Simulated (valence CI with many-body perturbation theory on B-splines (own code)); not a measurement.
## Forbidden lines of Sg⁵⁵⁺

Level of theory: relativistic CI+MBPT: five valence electrons over a frozen Dirac-Fock core [Kr] 4d10, a basis of 7 s, 7 p, 7 d, 7 f, 4 g, 2 h functions for each j, with the one-electron correlation potential Σ1 (screened to all orders), the two-electron term Σ2, the three-electron term Σ3, Breit, model QED; selected single and double excitations, second order for the rest, scaled by the run's own slope (own B-spline code, finite nucleus).

The last digits are not significant, and no measured levels were compared; by estimate large intervals hold to a few tenths of a per cent, small ones and those within an open d or f shell to about a per cent. Among the levels kept, up to 920 cm⁻¹ of a level comes from second order outside the variational space, and about a tenth of that is noise between levels of different J, which matters for small intervals. Only levels of the ground parity were solved; by the run's estimate the other parity begins above the list, which can be wrong where configurations are misplaced. The start configuration was taken from a lighter ion of the sequence.

Lines 1 to 50 of 120 in falling wavelength, among levels below 167.66 eV, chosen from the decays that carry over 1 % of a level's rate. Wavelengths and rates use the calculated energies. Electric multipoles are in the length gauge, E1 and E2 with the static RPA response of the core. S is in atomic units (e²a₀⁴ for E2 and M2, e²a₀⁶ for E3), for M1 in squared Bohr magnetons. Weak lines are less certain than strong ones. Lines between different terms over intervals too small for the method are left out, as are lines whose strength nearly cancels.

Levels are named by their leading jj configuration (3d3/2^4 stands for four electrons in 3d with j = 3/2), which in mixed levels can hold well under half, so a name can repeat and another be missing. Letters in brackets count levels of one name in rising energy.

| λ vac (nm) | Upper | Lower | Type | A (s⁻¹) | S (a.u.) |
| --- | --- | --- | --- | --- | --- |
| 69310 | (4f5/2^3 4f7/2^2) J=21/2 | (4f5/2^3 4f7/2^2) J=19/2 | M1 | 2.40e-05 | 6.52e+00 |
| 1628 | (4f5/2^4 4f7/2) J=13/2 | (4f5/2^4 4f7/2) J=11/2 [a] | M1 | 2.78e+00 | 6.23e+00 |
| 1075 | (4f5/2^3 4f7/2^2) J=17/2 [b] | (4f5/2^3 4f7/2^2) J=15/2 [b] | M1 | 6.70e+00 | 5.56e+00 |
| 773.9 | (4f5/2^4 4f7/2) J=11/2 [a] | (4f5/2^4 4f7/2) J=9/2 [a] | M1 | 3.20e+01 | 6.61e+00 |
| 526.6 | (4f5/2^4 4f7/2) J=1/2 | (4f5/2^4 4f7/2) J=3/2 [a] | M1 | 2.96e+02 | 3.20e+00 |
| 464.0 | (4f5/2^4 4f7/2) J=3/2 [b] | (4f5/2^4 4f7/2) J=5/2 [b] | M1 | 9.30e+01 | 1.38e+00 |
| 405.2 | (4f5/2^4 4f7/2) J=9/2 [b] | (4f5/2^4 4f7/2) J=7/2 [b] | M1 | 2.36e+02 | 5.83e+00 |
| 344.3 | (4f5/2^4 4f7/2) J=13/2 | (4f5/2^4 4f7/2) J=15/2 | M1 | 2.06e+02 | 4.37e+00 |
| 327.8 | (4f5/2^4 4f7/2) J=11/2 [b] | (4f5/2^4 4f7/2) J=9/2 [b] | M1 | 2.68e+02 | 4.20e+00 |
| 304.3 | (4f5/2^3 4f7/2^2) J=19/2 | (4f5/2^3 4f7/2^2) J=17/2 [a] | M1 | 4.56e+02 | 9.53e+00 |
| 302.9 | (4f5/2^3 4f7/2^2) J=21/2 | (4f5/2^3 4f7/2^2) J=17/2 [a] | E2 | 4.59e-07 | 2.30e-06 |
| 250.6 | (4f5/2^3 4f7/2^2) J=17/2 [b] | (4f5/2^3 4f7/2^2) J=17/2 [a] | M1 | 1.62e+01 | 1.70e-01 |
| 235.3 | (4f5/2^4 4f7/2) J=5/2 [b] | (4f5/2^4 4f7/2) J=7/2 [b] | M1 | 6.73e+02 | 1.95e+00 |
| 206.9 | (4f5/2^4 4f7/2) J=9/2 [b] | (4f5/2^4 4f7/2) J=11/2 [a] | M1 | 4.15e+02 | 1.36e+00 |
| 178.0 | (4f5/2^4 4f7/2) J=9/2 [a] | (4f5/2^4 4f7/2) J=7/2 [a] | M1 | 3.56e+03 | 7.45e+00 |
| 175.8 | (4f5/2^3 4f7/2^2) J=17/2 [b] | (4f5/2^3 4f7/2^2) J=15/2 [a] | M1 | 1.33e+01 | 4.81e-02 |
| 167.7 | (4f5/2^3 4f7/2^2) J=13/2 [c] | (4f5/2^3 4f7/2^2) J=11/2 [a] | M1 | 1.85e+03 | 4.52e+00 |
| 163.3 | (4f5/2^4 4f7/2) J=9/2 [b] | (4f5/2^4 4f7/2) J=9/2 [a] | M1 | 5.39e+02 | 8.70e-01 |
| 139.0 | (4f5/2^3 4f7/2^2) J=9/2 [c] | (4f5/2^3 4f7/2^2) J=9/2 [a] | M1 | 1.96e+03 | 1.95e+00 |
| 137.6 | (4f5/2^4 4f7/2) J=11/2 [b] | (4f5/2^4 4f7/2) J=13/2 | M1 | 1.41e+03 | 1.63e+00 |
| 126.8 | (4f5/2^4 4f7/2) J=11/2 [b] | (4f5/2^4 4f7/2) J=11/2 [a] | M1 | 6.37e+02 | 5.79e-01 |
| 125.6 | (4f5/2^4 4f7/2) J=7/2 [b] | (4f5/2^4 4f7/2) J=5/2 [a] | M1 | 7.79e+03 | 4.59e+00 |
| 109.0 | (4f5/2^4 4f7/2) J=11/2 [b] | (4f5/2^4 4f7/2) J=9/2 [a] | M1 | 3.78e+02 | 2.18e-01 |
| 107.8 | (4f5/2^4 4f7/2) J=7/2 [b] | (4f5/2^4 4f7/2) J=7/2 [a] | M1 | 4.42e+03 | 1.64e+00 |
| 105.9 | (4f5/2^3 4f7/2^2) J=9/2 [d] | (4f5/2^3 4f7/2^2) J=9/2 [a] | M1 | 3.06e+03 | 1.35e+00 |
| 87.79 | (4f5/2^4 4f7/2) J=5/2 [b] | (4f5/2^4 4f7/2) J=3/2 [a] | M1 | 4.88e+03 | 7.34e-01 |
| 85.86 | (4f5/2^4 4f7/2) J=3/2 [b] | (4f5/2^4 4f7/2) J=1/2 | M1 | 4.89e+02 | 4.59e-02 |
| 85.16 | (4f5/2^4 4f7/2) J=9/2 [b] | (4f5/2^4 4f7/2) J=7/2 [a] | M1 | 3.40e+03 | 7.77e-01 |
| 82.59 | (4f5/2^4 4f7/2) J=7/2 [c] | (4f5/2^4 4f7/2) J=5/2 [b] | M1 | 3.90e+03 | 6.51e-01 |
| 81.91 | (4f5/2^4 4f7/2) J=5/2 [b] | (4f5/2^4 4f7/2) J=5/2 [a] | M1 | 4.08e+03 | 4.99e-01 |
| 75.04 | (4f5/2^3 4f7/2^2) J=13/2 [a] | (4f5/2^4 4f7/2) J=11/2 [b] | M1 | 4.37e+03 | 9.58e-01 |
| 73.94 | (4f5/2^4 4f7/2) J=5/2 [b] | (4f5/2^4 4f7/2) J=7/2 [a] | M1 | 3.22e+03 | 2.89e-01 |
| 73.82 | (4f5/2^4 4f7/2) J=3/2 [b] | (4f5/2^4 4f7/2) J=3/2 [a] | M1 | 8.32e+02 | 4.96e-02 |
| 71.99 | (4f5/2^4 4f7/2) J=7/2 [c] | (4f5/2^4 4f7/2) J=9/2 [b] | M1 | 2.05e+03 | 2.27e-01 |
| 69.62 | (4f5/2^4 4f7/2) J=3/2 [b] | (4f5/2^4 4f7/2) J=5/2 [a] | M1 | 7.36e+02 | 3.68e-02 |
| 64.95 | (4f5/2^3 4f7/2^2) J=7/2 [a] | (4f5/2^4 4f7/2) J=9/2 [b] | M1 | 7.19e+03 | 5.84e-01 |
| 63.93 | (4f5/2^3 4f7/2^2) J=11/2 [a] | (4f5/2^4 4f7/2) J=9/2 [b] | M1 | 1.10e+04 | 1.28e+00 |
| 62.05 | (4f5/2^3 4f7/2^2) J=9/2 [b] | (4f5/2^4 4f7/2) J=11/2 [b] | M1 | 1.24e+04 | 1.10e+00 |
| 61.53 | (4f5/2^3 4f7/2^2) J=3/2 [b] | (4f5/2^4 4f7/2) J=3/2 [b] | M1 | 2.75e+04 | 9.48e-01 |
| 61.36 | (4f5/2^3 4f7/2^2) J=5/2 [b] | (4f5/2^4 4f7/2) J=5/2 [b] | M1 | 1.89e+04 | 9.70e-01 |
| 61.13 | (4f5/2^4 4f7/2) J=7/2 [c] | (4f5/2^4 4f7/2) J=7/2 [b] | M1 | 1.31e+03 | 8.90e-02 |
| 55.98 | (4f5/2^3 4f7/2^2) J=7/2 [a] | (4f5/2^4 4f7/2) J=7/2 [b] | M1 | 4.72e+04 | 2.45e+00 |
| 54.33 | (4f5/2^3 4f7/2^2) J=3/2 [b] | (4f5/2^4 4f7/2) J=5/2 [b] | M1 | 3.92e+04 | 9.31e-01 |
| 53.23 | (4f5/2^3 4f7/2^2) J=7/2 [b] | (4f5/2^4 4f7/2) J=9/2 [b] | M1 | 5.03e+03 | 2.25e-01 |
| 52.17 | (4f5/2^3 4f7/2^2) J=9/2 [b] | (4f5/2^4 4f7/2) J=9/2 [b] | M1 | 9.82e+04 | 5.17e+00 |
| 51.97 | (4f5/2^3 4f7/2^2) J=9/2 [a] | (4f5/2^4 4f7/2) J=9/2 [a] | M1 | 5.44e+04 | 2.83e+00 |
| 51.81 | (4f5/2^3 4f7/2^2) J=15/2 [a] | (4f5/2^4 4f7/2) J=13/2 | M1 | 3.77e+04 | 3.11e+00 |
| 51.27 | (4f5/2^3 4f7/2^2) J=9/2 [d] | (4f5/2^4 4f7/2) J=11/2 [b] | M1 | 1.98e+04 | 9.87e-01 |
| 51.23 | (4f5/2^3 4f7/2^2) J=11/2 [c] | (4f5/2^4 4f7/2) J=11/2 [b] | M1 | 1.75e+05 | 1.05e+01 |
| 50.35 | (4f5/2^3 4f7/2^2) J=11/2 [a] | (4f5/2^4 4f7/2) J=13/2 | M1 | 3.75e+03 | 2.13e-01 |

The run behind this took 6 min of wall time on one thread of Intel Xeon at 2.3 GHz. The host was shared with other jobs.
